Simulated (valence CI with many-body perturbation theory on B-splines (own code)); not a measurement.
The numbers below are computed, except where a source is named.
Energy levels of Hs⁷⁷⁺

Level of theory: relativistic CI+MBPT: three valence electrons over a frozen Dirac-Fock core [Ar] 3d10, a basis of 11 s, 11 p, 10 d, 8 f, 5 g, 2 h functions for each j, with the one-electron correlation potential Σ1 (screened to all orders), the two-electron term Σ2, the three-electron term Σ3, Breit, model QED; selected single and double excitations, second order for the rest, scaled by the run's own slope (own B-spline code, finite nucleus).

The last digits are not significant, and no measured levels were compared; by estimate large intervals hold to a few tenths of a per cent, small ones and those within an open d or f shell to about a per cent.

Levels 46 to 90 of 172, with energies above the lowest level, (4s^2 4p1/2) J=1/2. "Leading %" is the weight of the configuration and term that name the level; weights of strongly mixed levels are sums over their largest components and can fall short, so below about 35 % the name and the second component can differ from the true leading terms, or belong to a minority configuration. In the jj column 3d3/2^4 stands for four electrons in 3d with j = 3/2.

```tsv
No.	Configuration	Term	J	E (Ry)	Leading %	Leading jj	g
46	4s 4p 4d	4F°	9/2	157.82	100	4s 4p3/2 4d5/2 (100 %)	1.320
47	4s 4p 4d	2D°	5/2	159.21	45	4s 4p3/2 4d5/2 (99 %)	1.349
48	4s 4p 4d	2F°	7/2	159.81	50	4s 4p3/2 4d5/2 (99 %)	1.248
49	4s 4p 4d	2D°	3/2	160.00	45	4s 4p3/2 4d5/2 (98 %)	1.124
50	4s 4p 4d	2F°	7/2	160.78	64	4s 4p3/2 4d5/2 (100 %)	1.218
51	4s 4p 4d	2P°	1/2	161.36	83	4s 4p3/2 4d5/2 (98 %)	0.744
52	4s 4p 4d	2P°	3/2	161.83	72	4s 4p3/2 4d5/2 (99 %)	1.304
53	4s 4p 4d	2D°	5/2	162.21	60	4s 4p3/2 4d5/2 (98 %)	1.113
54	4p2 4d	2F	5/2	162.80	48	4p1/2 4p3/2 4d3/2 (97 %)	0.951
55	4p2 4d	4F	3/2	163.11	42	4p1/2 4p3/2 4d3/2 (99 %)	0.892
56	4p2 4d	4D	1/2	163.16	80	4p1/2 4p3/2 4d3/2 (100 %)	0.170
57	4p2 4d	2G	7/2	163.65	56	4p1/2 4p3/2 4d3/2 (98 %)	1.006
58	4p2 4d	2D	3/2	165.26	41	4p1/2 4p3/2 4d3/2 (96 %)	1.153
59	4p2 4d	2D	5/2	165.36	37	4p1/2 4p3/2 4d3/2 (96 %)	1.132
60	4p2 4d	2P	1/2	165.47	38	4p1/2 4p3/2 4d3/2 (95 %)	1.685
61	4s 4d2	4F	3/2	169.84	72	4s 4d3/2^2 (96 %)	0.526
62	4s 4d2	4F	5/2	170.70	37	4s 4d3/2^2 (93 %)	1.045
63	4s 4d2	4P	1/2	171.55	48	4s 4d3/2^2 (95 %)	2.109
64	4p2 4d	4D	7/2	173.65	49	4p1/2 4p3/2 4d5/2 (99 %)	1.301
65	4p2 4d	2G	9/2	174.02	63	4p1/2 4p3/2 4d5/2 (94 %)	1.170
66	4p2 4d	2P	3/2	174.46	50	4p1/2 4p3/2 4d5/2 (98 %)	1.320
67	4p2 4d	2D	5/2	174.62	39	4p1/2 4p3/2 4d5/2 (96 %)	1.098
68	4p2 4d	4P	5/2	175.70	44	4p1/2 4p3/2 4d5/2 (97 %)	1.289
69	4p2 4d	2F	7/2	175.76	64	4p1/2 4p3/2 4d5/2 (93 %)	1.130
70	4p2 4d	2D	3/2	176.24	59	4p1/2 4p3/2 4d5/2 (96 %)	0.928
71	4p2 4d	2P	1/2	176.26	52	4p1/2 4p3/2 4d5/2 (95 %)	1.216
72	4s 4d2	4F	7/2	179.62	41	4s 4d3/2 4d5/2 (53 %)	1.130
73	4s 4d2	4F	5/2	179.88	31	4s 4d3/2 4d5/2 (57 %)	1.102
74	4s 4d2	2G	9/2	180.02	34	4s 4p3/2 4f5/2 (52 %)	1.144
75	4s 4d2	4P	3/2	180.42	49	4s 4d3/2 4d5/2 (66 %)	1.240
76	4s 4p 4f	4D	3/2	180.90	38	4s 4p3/2 4f5/2 (59 %)	1.226
77	4s 4d2	2G	7/2	180.92	34	4s 4d3/2 4d5/2 (70 %)	1.001
78	4s 4p 4f	4F	5/2	180.99	25	4s 4p3/2 4f5/2 (54 %)	1.154
79	4s 4p 4f	4D	1/2	181.02	100	4s 4p3/2 4f5/2 (100 %)	-0.006
80	4s 4d2	4F	7/2	181.10	27	4s 4p3/2 4f5/2 (57 %)	1.123
81	4s 4d2	2F	5/2	181.50	47	4s 4d3/2 4d5/2 (75 %)	1.030
82	4s 4d2	2P	3/2	181.98	39	4s 4d3/2 4d5/2 (78 %)	1.071
83	4s 4d2	2G	9/2	182.24	34	4s 4d3/2 4d5/2 (46 %)	1.182
84	4s 4d2	2P	1/2	182.37	64	4s 4d3/2 4d5/2 (94 %)	1.273
85	4s 4p 4f	2F	5/2	182.68	51	4s 4p3/2 4f5/2 (77 %)	0.937
86	4p 4d2	4G°	5/2	182.93	50	4p1/2 4d3/2^2 (100 %)	0.748
87	4s 4p 4f	2D	3/2	183.19	64	4s 4p3/2 4f5/2 (90 %)	0.771
88	4s 4p 4f	2G	7/2	183.60	36	4s 4p3/2 4f5/2 (57 %)	0.990
89	4s 4p 4f	4G	11/2	183.73	100	4s 4p3/2 4f7/2 (100 %)	1.260
90	4s 4p 4f	4F	9/2	184.19	45	4s 4p3/2 4f7/2 (82 %)	1.218
```

Where two levels of one J and parity lie close, their mixing, g and order are uncertain.

Cost: the calculation behind this took 84 s of wall time on one thread of AMD EPYC 7R43 (Zen 3). The host was shared with other jobs, which can slow a run.
